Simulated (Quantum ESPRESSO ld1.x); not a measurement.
Species: the einsteinium ion Es2+. Configuration: [Rn] 5f11.

All-electron calculation, Dirac Kohn-Sham, revPBE, spin-unpolarised, spherical densities, point nucleus; open shells are shared between the two j in proportion to 2j + 1. Program: ld1.x of Quantum ESPRESSO 7.5.

Energy parts (Ry):
| part | energy |
|---|---|
| total | -68014.02 |
| kinetic | 87541.49 |
| electron-nucleus | -179440.07 |
| Hartree | 24986.55 |
| exchange-correlation | -1101.99 |

Orbitals (lengths in bohr, moments of r in powers of bohr):
| orbital | occ. | eigenvalue (Ry) | <r> | <r^2> | <r^4> |
|---|---|---|---|---|---|
| 1s1/2 | 2 | -10215.5 | 0.01216 | 0.0002104 | 1.303e-07 |
| 2s1/2 | 2 | -1963.72 | 0.05020 | 0.003063 | 0.00001700 |
| 2p1/2 | 2 | -1896.68 | 0.04023 | 0.002076 | 9.513e-06 |
| 2p3/2 | 4 | -1488.21 | 0.05148 | 0.003234 | 0.00002060 |
| 3s1/2 | 2 | -507.674 | 0.1313 | 0.01990 | 0.0006043 |
| 3p1/2 | 2 | -477.440 | 0.1228 | 0.01775 | 0.0005064 |
| 3p3/2 | 4 | -381.499 | 0.1430 | 0.02380 | 0.0008869 |
| 3d3/2 | 4 | -335.546 | 0.1227 | 0.01768 | 0.0005503 |
| 3d5/2 | 6 | -317.005 | 0.1285 | 0.01926 | 0.0006423 |
| 4s1/2 | 2 | -135.398 | 0.2835 | 0.09091 | 0.01183 |
| 4p1/2 | 2 | -121.532 | 0.2808 | 0.08993 | 0.01184 |
| 4p3/2 | 4 | -95.6075 | 0.3193 | 0.1158 | 0.01947 |
| 4d3/2 | 4 | -74.1565 | 0.3132 | 0.1130 | 0.01956 |
| 4d5/2 | 6 | -69.5373 | 0.3243 | 0.1209 | 0.02231 |
| 4f5/2 | 6 | -41.2738 | 0.3076 | 0.1101 | 0.02106 |
| 4f7/2 | 8 | -39.9992 | 0.3129 | 0.1137 | 0.02242 |
| 5s1/2 | 2 | -31.7236 | 0.5780 | 0.3738 | 0.1952 |
| 5p1/2 | 2 | -26.0667 | 0.5964 | 0.3998 | 0.2271 |
| 5p3/2 | 4 | -19.4234 | 0.6776 | 0.5156 | 0.3787 |
| 5d3/2 | 4 | -11.2566 | 0.7430 | 0.6272 | 0.5915 |
| 5d5/2 | 6 | -10.2738 | 0.7709 | 0.6753 | 0.6880 |
| 6s1/2 | 2 | -5.31346 | 1.279 | 1.829 | 4.834 |
| 6p1/2 | 2 | -3.65160 | 1.427 | 2.293 | 7.887 |
| 6p3/2 | 4 | -2.63306 | 1.697 | 3.249 | 16.06 |
| 5f5/2 | 4.71429 | -1.45208 | 1.126 | 1.566 | 5.514 |
| 5f7/2 | 6.28571 | -1.32031 | 1.168 | 1.699 | 6.704 |

The highest occupied level is 5f7/2 at -17.964 eV. Summed over all electrons, <r^2> = 53.42 bohr^2, which gives a Langevin (diamagnetic) susceptibility term of -42.3 x 10^-6 cm^3/mol.

Run time: the calculation behind this took 1.8 s of wall time on one thread (processor not recorded).
